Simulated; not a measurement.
PBE against B3LYP (VWN5) for C2H7OSi (SMILES C[SiH](C)[O]), multiplicity 2. Each level is taken at its own relaxed geometries (where no basis is named, def2-TZVP; DFT functionals carry a dispersion term only where D3 is named).

The structure compared is the lowest at B3LYP (VWN5) among those that both levels reach and that pass the checks made (modes over 15 cm⁻¹, clear bonding, no singlet with degenerate open orbitals and, where defined, T1 under 0.022 for singlets or 0.03 for open shells and <S²> within 0.1 of the pure value). Its geometry at B3LYP (VWN5):

```xyz
11

C     -0.6528    -1.0868     0.9870
Si     0.3641     0.3963     0.4701
C      0.2746     0.7262    -1.3889
O      1.9932     0.1552     0.6871
H     -0.3712    -1.9778     0.4223
H     -0.5162    -1.3001     2.0494
H     -1.7165    -0.8930     0.8217
H     -0.0974     1.5990     1.2138
H      0.8773     1.5915    -1.6633
H     -0.7698     0.9297    -1.6425
H      0.6147    -0.1401    -1.9567
```
Charge 0, spin multiplicity 2.

| quantity | PBE | B3LYP (VWN5) | PBE − B3LYP (VWN5) |
|---|---|---|---|
| mean C–H bond (Å) | 1.099 | 1.092 | +0.007 |
| mean C–Si bond (Å) | 1.899 | 1.881 | +0.018 |
| mean O–Si bond (Å) | 1.643 | 1.661 | -0.018 |
| mean Si–H bond (Å) | 1.504 | 1.487 | +0.017 |
| highest mode (cm⁻¹) | 3108 | 3132 | -25 |
| harmonic zero-point energy (kcal/mol) | 50.98 | 52.52 | -1.54 |

The ab initio and DFT runs are unrestricted. Only some starts were tried; other isomers or loose complexes may lie lower. Modes are matched by rank, not by symmetry. 

B3LYP (VWN5) is itself an approximate functional, so these are differences between two approximations. Differences are taken before rounding.
Like structures have the same bonds, angles within 12° and torsions within 30°; open shells and d-metal species must also agree within 0.045 Å and 12 % in the top mode, and such a diatomic may not be both longer by over 0.015 Å and stiffer by over 3 % at one level, to screen out the grossest mismatches of electronic state.
Bonds are judged by distance (1.2 times the sum of covalent radii, 1.32 for bridging hydrogen, 1.5 where pieces are held stiffly; atoms across a flat four-ring of two O, N, S or halogen bridges, and doubly bridged s-block atoms, are not joined).
